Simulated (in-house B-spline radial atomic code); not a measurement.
The outermost shell (largest non-relativistic mean radius) with and without relativity; Dirac values are averaged over j. Computed with a radial B-spline atomic code at the basis-set limit: non-relativistic Hartree-Fock and Dirac-Hartree-Fock, averages of the configuration (point nuclei without relativity, finite nuclei with it).

For ions that NIST doesn't list, the configuration is carried over from the isoelectronic series.

```
ion           configuration  outermost shell  radius non-relativistic (bohr)  radius Dirac (bohr)  radius change (%)  level non-relativistic (eV)  level Dirac (eV)  spin-orbit splitting (eV)
 F+            [He] 2s2 2p4               2p                          0.9736              0.97343          -0.017422                      -38.704           -38.693                   0.076582
Ti+            [Ar] 3d2 4s1                ?                               ?                    ?                  ?                            ?                 ?                          ?
Br+       [Ar] 3d10 4s2 4p4               4p                          1.9785               1.9704           -0.41072                      -22.447           -22.458                    0.59877
La+                [Xe] 5d2                ?                               ?                    ?                  ?                            ?                 ?                          ?
Dy+           [Xe] 4f10 6s1               6s                          4.1806               3.9403            -5.7462                      -10.177           -10.807                          -
Fr+  [Xe] 4f14 5d10 6s2 6p6               6p                          2.3072               2.2313             -3.287                      -21.613           -22.146                     5.2819
Cn+      [Rn] 5f14 6d10 7s1               7s                          3.2944               2.3741            -27.937                      -13.290           -21.268                          -
```

Fill in the row of Ti+.

outermost shell: 4s; radius non-relativistic (bohr): 3.3466; radius Dirac (bohr): 3.3257; radius change (%): -0.624; level non-relativistic (eV): -12.699; level Dirac (eV): -12.785.

Fill in the row of La+.

outermost shell: 5d; radius non-relativistic (bohr): 2.8319; radius Dirac (bohr): 2.9205; radius change (%): 3.129; level non-relativistic (eV): -10.618; level Dirac (eV): -10.194; spin-orbit splitting (eV): 0.12701.

Timing: 14 timed runs behind this needed 0.04 to 2.5 s of wall time each (median 0.49 s), on one thread (processor not recorded).
